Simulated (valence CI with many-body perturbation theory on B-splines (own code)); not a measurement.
Results of a calculation; reference values are marked as such.
# Hyperfine factors and g values of Sg⁹¹⁺

Method: valence CI with perturbative core correlation (CI+MBPT): five valence electrons over a frozen Dirac-Fock core [Ne], a basis of 9 s, 9 p, 8 d, 6 f, 3 g, 1 h functions for each j, with the one-electron correlation potential Σ1, the two-electron term Σ2, the three-electron term Σ3, Breit, model QED; selected CI, second order for the rest (own B-spline code, finite nucleus).

The last digits are not significant, and no measured levels were compared; by estimate large intervals hold to a few tenths of a per cent, small ones and those within an open d or f shell to about a per cent. Among the levels kept, up to 630 cm⁻¹ of a level comes from second order outside the variational space, and about a tenth of that is noise between levels of different J, which matters for small intervals.

A/g_I is the dipole constant over the nuclear g factor μ/I (μ in nuclear magnetons, uniformly magnetised nucleus), B/Q the quadrupole constant per barn. Both hold the static response of the core; the bare values leave it out. Large factors of s and p1/2 electrons are usually good to 5 to 10 %; those of open d and f shells near neutrality can be off by tens of per cent, and small factors of p3/2, d and f electrons come from cancelling terms and can be off by a factor of two or in sign, in half-filled shells by more. B is blank for J = 1/2, where it vanishes, and for nearly pure S terms. Energies count from the lowest level.

Levels are named by their leading jj configuration (3d3/2^4 stands for four electrons in 3d with j = 3/2), which in mixed levels can hold well under half, so a name can repeat and another be missing. Letters in brackets count levels of one name in rising energy.

| Level | E (Ry) | g | A/g_I (MHz) | A/g_I bare | B/Q (MHz/b) | B/Q bare |
| --- | --- | --- | --- | --- | --- | --- |
| (3s^2 3p1/2^2 3p3/2) J=3/2 | 0.00 | 1.308 | 761000 | 754000 | 1710000 | 1690000 |
| (3s^2 3p1/2^2 3d3/2) J=3/2 | 27.03 | 0.766 | 412000 | 431000 | 316000 | 323000 |
| (3s^2 3p1/2^2 3d5/2) J=5/2 | 59.82 | 1.174 | 152000 | 161000 | 279000 | 281000 |
| (3s^2 3p1/2 3p3/2^2) J=3/2 | 159.09 | 1.440 | -2660000 | -2610000 | 47300 | 46800 |
| (3s^2 3p1/2 3p3/2^2) J=5/2 | 160.25 | 1.167 | 4200000 | 4140000 | -2280 | -2240 |
| (3s^2 3p1/2 3p3/2^2) J=1/2 | 162.14 | 0.620 | 1.79e+07 | 1.77e+07 |  |  |
| (3s 3p1/2^2 3p3/2^2) J=5/2 | 182.53 | 1.411 | 8920000 | 8780000 | 159000 | 157000 |
| (3s^2 3p1/2 3p3/2 3d3/2) J=3/2 [a] | 184.73 | 1.065 | -4080000 | -4000000 | -275000 | -271000 |
| (3s^2 3p1/2 3p3/2 3d3/2) J=5/2 [a] | 185.54 | 0.957 | 3150000 | 3110000 | -102000 | -97100 |
| (3s^2 3p1/2 3p3/2 3d3/2) J=1/2 [a] | 185.68 | 0.994 | 2.73e+07 | 2.69e+07 |  |  |
| (3s^2 3p1/2 3p3/2 3d3/2) J=1/2 [b] | 186.29 | 1.125 | 1.50e+07 | 1.48e+07 |  |  |
| (3s^2 3p1/2 3p3/2 3d3/2) J=3/2 [b] | 186.44 | 0.947 | 2580000 | 2560000 | -738000 | -733000 |
| (3s^2 3p1/2 3p3/2 3d3/2) J=7/2 | 186.79 | 0.984 | 3060000 | 3030000 | 2000000 | 1990000 |
| (3s^2 3p1/2 3p3/2 3d3/2) J=5/2 [b] | 190.85 | 1.123 | -466000 | -446000 | 1790000 | 1780000 |
| (3s^2 3p1/2 3p3/2 3d3/2) J=1/2 [c] | 192.68 | 1.666 | 1.46e+07 | 1.44e+07 |  |  |
| (3s^2 3p1/2 3p3/2 3d3/2) J=3/2 [c] | 193.28 | 1.181 | -3000000 | -2930000 | 75300 | 71800 |
| (3s 3p1/2^2 3p3/2 3d3/2) J=5/2 [a] | 209.18 | 1.210 | 7420000 | 7310000 | 515000 | 508000 |
| (3s 3p1/2^2 3p3/2 3d3/2) J=3/2 [a] | 209.36 | 1.175 | 1870000 | 1850000 | 91600 | 86100 |
| (3s 3p1/2^2 3p3/2 3d3/2) J=1/2 [a] | 209.78 | 2.210 | 2.22e+07 | 2.18e+07 |  |  |
| (3s 3p1/2^2 3p3/2 3d3/2) J=7/2 | 210.53 | 1.184 | 6800000 | 6700000 | 1990000 | 1980000 |
| (3s 3p1/2^2 3p3/2 3d3/2) J=3/2 [b] | 212.18 | 1.012 | 4840000 | 4780000 | -800000 | -791000 |
| (3s^2 3p1/2 3d3/2^2) J=5/2 | 212.27 | 0.788 | 638000 | 652000 | 545000 | 543000 |
| (3s 3p1/2^2 3p3/2 3d3/2) J=1/2 [b] | 213.71 | 0.533 | 8960000 | 8840000 |  |  |
| (3s 3p1/2^2 3p3/2 3d3/2) J=5/2 [b] | 215.54 | 0.865 | -523000 | -494000 | 752000 | 751000 |
| (3s^2 3p1/2 3p3/2 3d5/2) J=7/2 [a] | 216.74 | 1.287 | -1560000 | -1530000 | 1840000 | 1820000 |
| (3s^2 3p1/2 3p3/2 3d5/2) J=9/2 | 218.06 | 1.157 | 2330000 | 2310000 | 1980000 | 1960000 |
| (3s^2 3p1/2 3p3/2 3d5/2) J=3/2 [a] | 218.37 | 1.297 | -3300000 | -3240000 | -686000 | -678000 |
| (3s^2 3p1/2 3p3/2 3d5/2) J=5/2 [a] | 218.78 | 1.082 | 3410000 | 3370000 | -1220000 | -1210000 |
| (3s^2 3p1/2 3d3/2^2) J=1/2 | 220.08 | 0.620 | 1.70e+07 | 1.68e+07 |  |  |
| (3s^2 3p1/2 3p3/2 3d5/2) J=5/2 [b] | 220.47 | 1.282 | -1740000 | -1710000 | -80900 | -78100 |
| (3s^2 3p1/2 3d3/2^2) J=3/2 | 220.84 | 0.805 | -2880000 | -2810000 | -167000 | -165000 |
| (3s^2 3p1/2 3p3/2 3d5/2) J=7/2 [b] | 220.97 | 1.121 | 2840000 | 2800000 | -176000 | -171000 |
| (3s^2 3p1/2 3p3/2 3d5/2) J=3/2 [b] | 222.05 | 0.923 | 5710000 | 5640000 | 167000 | 166000 |
| (3s^2 3p1/2 3p3/2 3d5/2) J=1/2 | 222.30 | 1.214 | -6040000 | -5930000 |  |  |
| (3s 3p1/2^2 3d3/2^2) J=3/2 | 237.08 | 0.500 | -8360000 | -8190000 | 3600 | 3940 |
| (3s 3p1/2^2 3d3/2^2) J=5/2 | 238.32 | 1.017 | 9160000 | 9020000 | -212 | -361 |
| (3s 3p1/2^2 3p3/2 3d5/2) J=9/2 | 240.11 | 1.308 | 5260000 | 5180000 | 1970000 | 1950000 |
| (3s 3p1/2^2 3d3/2^2) J=1/2 | 240.93 | 2.059 | 4.42e+07 | 4.34e+07 |  |  |
| (3s 3p1/2^2 3p3/2 3d5/2) J=5/2 | 242.27 | 1.336 | 8260000 | 8130000 | -956000 | -946000 |
| (3s 3p1/2^2 3p3/2 3d5/2) J=7/2 [a] | 243.06 | 1.254 | 3440000 | 3400000 | 765000 | 761000 |

Time and hardware: the calculation behind this took 2.8 min (wall time) on one thread of Arm Neoverse V1. The host was shared, so the time is rough.
